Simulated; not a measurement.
The numbers below are computed, except where a source is named.
Species: Mo I. Configuration: [Kr] 4d5 5s1. Code: a radial shooting solver on a logarithmic mesh with Libxc functionals. Model: scalar-relativistic Kohn-Sham, PBEsol, spin-polarised, spherical densities, finite nucleus; open shells are filled with parallel spins first (spin-orbit coupling, left out, can overturn this in heavy ions); Fermi nuclear charge, rms radius 4.4091 fm.

Normalised radial functions P(r) = r R(r), r in bohr:

r	3d down	4s down	4p up
0.001192	0.0000	0.0406	0.0007
0.00185	0.0000	0.0599	0.0014
0.00285	0.0000	0.0865	0.0031
0.004425	0.0002	0.1224	0.0069
0.006817	0.0005	0.1651	0.0149
0.01058	0.0019	0.2088	0.0320
0.0163	0.0062	0.2323	0.0652
0.02531	0.0202	0.1989	0.1265
0.03899	0.0608	0.0649	0.2182
0.06054	0.1713	-0.1767	0.3167
0.09326	0.4174	-0.3771	0.3227
0.1448	0.8601	-0.2415	0.0911
0.223	1.3642	0.2995	-0.3390
0.3463	1.5578	0.5879	-0.5129
0.5335	1.1549	-0.0931	0.0346
0.8283	0.4796	-1.0083	0.8458
1.276	0.0936	-0.9245	0.9489
1.981	0.0058	-0.3107	0.4449
3.051	0.0001	-0.0385	0.0914
4.738	0.0000	-0.0011	0.0060
7.298	0.0000	0.0000	0.0001
11.33	0.0000	0.0000	0.0000

3d down: eigenvalue -219.94 eV, 0 radial nodes, <r> = 0.415 bohr, 90 % of the charge inside 0.664 bohr. 4s down: eigenvalue -62.159 eV, 3 radial nodes at r = 0.0446, 0.180, 0.513 bohr, <r> = 1.10 bohr, 90 % of the charge inside 1.61 bohr. 4p up: eigenvalue -39.050 eV, 2 radial nodes at r = 0.160, 0.524 bohr, <r> = 1.24 bohr, 90 % of the charge inside 1.85 bohr.

Timing: the run behind this took 0.16 s of wall time on one thread (processor not recorded).
